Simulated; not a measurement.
The gradient vanishes at this geometry of CH6F2Si2 (drawn as F[SiH](F)C[SiH3]).

```xyz
11

F      2.2255    -0.2026    -1.6297
Si     1.5382     0.3165    -0.2695
F      1.0721     1.8348    -0.5448
C      0.0740    -0.7490     0.1430
Si    -1.6001     0.1326     0.2331
H      2.5909     0.3686     0.7779
H      0.2605    -1.2372     1.1139
H      0.0066    -1.5525    -0.6086
H     -1.5645     1.2044     1.2734
H     -1.9404     0.7384    -1.0884
H     -2.6630    -0.8542     0.5998
```
Charge 0, spin multiplicity 1.

Task: A frequency calculation with PBE/def2-TZVP, restricted follows. What does it show?

Result: First-order saddle, 45i cm⁻¹. Modes (cm⁻¹): 45i, 111, 136, 237, 292, 345 (the lowest ones). The lowest imaginary mode moves mainly H8, H7, H10, H9, H6. Stepping along it and relaxing lowers the energy by 3.21 kJ/mol: the bonds are kept (that point against this one: another conformation, F–Si–C–Si torsions 58/175° against 3/120°), and the point group is then C1 (minimum).
